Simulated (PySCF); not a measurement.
In(H)2(F)(SH2) (FH4InS), SMILES S.[F][InH2] (of its parts, which are bonded in the computed structure), neutral, multiplicity 1. Atoms are numbered in the order given.

```xyz
7

In     0.2394     0.7046     0.0000
H      0.8075     1.0068     1.5990
H      0.8075     1.0068    -1.5990
F     -1.7242     0.3148     0.0000
S      0.2250    -2.2039     0.0000
H     -0.7130    -2.0547     0.9649
H     -0.7130    -2.0547    -0.9649
```
Charge 0, spin multiplicity 1.

Geometry: B3LYP-D3(BJ)/def2-SVP. The geometry has at least one imaginary mode, so it is a saddle point at that level. The def2 effective core potentials stand for the cores of In; spin–orbit coupling is left out.

All values below come from M06-2X/def2-TZVPD run with PySCF.

Isolated molecule, no solvent.

Question: Estimate the frontier levels, gap, dipole moment and polarisability. (The exact figures need the calculation; the answer reports its results.)

Answer: 
The highest occupied level is -9.48 eV, the lowest empty level is -0.49 eV and the orbital gap is 8.99 eV. The dipole moment is 0.546 e·Å, the quadrupole, principal values (traceless, Buckingham form, about the centre of nuclear charge) is -8.78, 0.13, 8.65 D·Å and the mean static polarisability is 62.0 bohr³ (9.19 Å³). The polarisability, principal values is 54.3, 62.1, 69.7 bohr³.
